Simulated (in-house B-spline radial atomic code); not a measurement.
A calculation on the lawrencium ion Lr⁶⁺: its settings, and results tabulated from the run. Method: Dirac-Kohn-Sham BP86, spherical fractional occupations, Fermi nucleus of rms radius 5.94651 fm. Calculated with a radial B-spline atomic code at the basis-set limit.

Command:
```bash
python run_scf.py task.json out
```
Settings (nuclear radius in fm, mass in u):
```
Z                103
configuration    [Rn] 5f11
hamiltonian      dirac
method           b88,p86
spin_polarised   False
nucleus          fermi
rms_radius       5.94651
atomic_mass      266.11987
speed_of_light   137.035999084
```

Output (hartree, bohr):
```
 radial grid: 68 intervals, B-splines of order 8, outer radius 28.6567 bohr

 iter        energy (Eh)    residual
    1      -37687.178203    2.47e+00
    2      -37705.467593    9.09e-01
    3      -37720.532270    2.11e-01
    4      -37721.186872    6.76e-02
    5      -37721.251780    3.07e-02
    6      -37721.261241    2.98e-03
    7      -37721.261279    1.60e-03
    8      -37721.261350    1.51e-04
    9      -37721.261351    3.83e-06
   10      -37721.261351    8.28e-08

 total energy                    -37721.26135
 kinetic                           49649.0005
 electron-nucleus                -100293.7615
 Hartree                           13518.0017
 exchange-correlation               -594.5021

 first-order corrections (not in the total)
   Gaunt                            64.0920
   retardation                      -6.6440
   frequency dependence             -1.7193
   self-energy                      56.6888
   Uehling                         -17.1380
   Wichmann-Kroll                    1.0211
   recoil                            0.0411

 orbital      occ     eigenvalue          <r>       <r^2>       <1/r>       r_max    small
 1s1/2      2.000     -5635.5665    0.0114338 0.000187107     152.557    0.006497  1.67e-01
 2s1/2      2.000     -1103.5106    0.0470421  0.00269953     39.7217     0.04045  4.03e-02
 2p1/2      2.000     -1070.5779    0.0373238   0.0017995     39.8773     0.02771  4.06e-02
 2p3/2      4.000      -819.5127    0.0491774  0.00295224     26.0129      0.0382  3.25e-02
 3s1/2      2.000      -290.5695     0.123352    0.017595     14.2139      0.1151  1.40e-02
 3p1/2      2.000      -274.9797     0.114904   0.0155655     14.1635      0.1056  1.41e-02
 3p3/2      4.000      -215.4552     0.136057   0.0215626     10.4753      0.1261  1.16e-02
 3d3/2      4.000      -190.9517      0.11652   0.0159428     10.3786     0.09607  1.15e-02
 3d5/2      6.000      -179.7973     0.122525   0.0175008     9.73493      0.1013  1.10e-02
 4s1/2      2.000       -81.0107     0.265569   0.0798256      6.0922       0.255  5.32e-03
 4p1/2      2.000       -73.6384     0.261954   0.0783295     5.99326      0.2498  5.23e-03
 4p3/2      4.000       -57.2633     0.301742    0.103461     4.73321      0.2882  4.30e-03
 4d3/2      4.000       -45.6651     0.294627   0.0999856     4.56229      0.2745  4.08e-03
 4d5/2      6.000       -42.8120     0.305811    0.107486      4.3346      0.2849  3.87e-03
 5s1/2      2.000       -21.3784     0.535274    0.320591      2.7847      0.5153  1.90e-03
 5p1/2      2.000       -18.2595     0.548909    0.338627     2.67633      0.5239  1.79e-03
 5p3/2      4.000       -13.8849     0.630462    0.446189      2.1917       0.599  1.44e-03
 4f5/2      6.000       -27.5379      0.28716   0.0956263     4.10442      0.2364  3.53e-03
 4f7/2      8.000       -26.7311     0.292459   0.0990327      4.0191      0.2408  3.44e-03
 5d3/2      4.000        -9.3107      0.68123    0.526372     1.97985      0.6291  1.21e-03
 5d5/2      6.000        -8.6624     0.707754    0.568015      1.8881      0.6518  1.14e-03
 6s1/2      2.000        -5.4640      1.13051      1.4222     1.20774       1.055  5.12e-04
 6p1/2      2.000        -4.4426      1.22219       1.667     1.10297       1.124  4.36e-04
 6p3/2      4.000        -3.6077      1.42264     2.25265    0.912781       1.308  3.25e-04
 5f5/2      4.714        -3.4965     0.894439    0.938756     1.45879      0.7416  7.17e-04
 5f7/2      6.286        -3.3840      0.91481    0.982339     1.42343       0.756  6.88e-04
```

Cost of the run: 2.8 s on 1 thread of Arm Neoverse V1 (shared host).

For the Dirac Hamiltonian the kinetic term is c α·p + (β - 1)c².
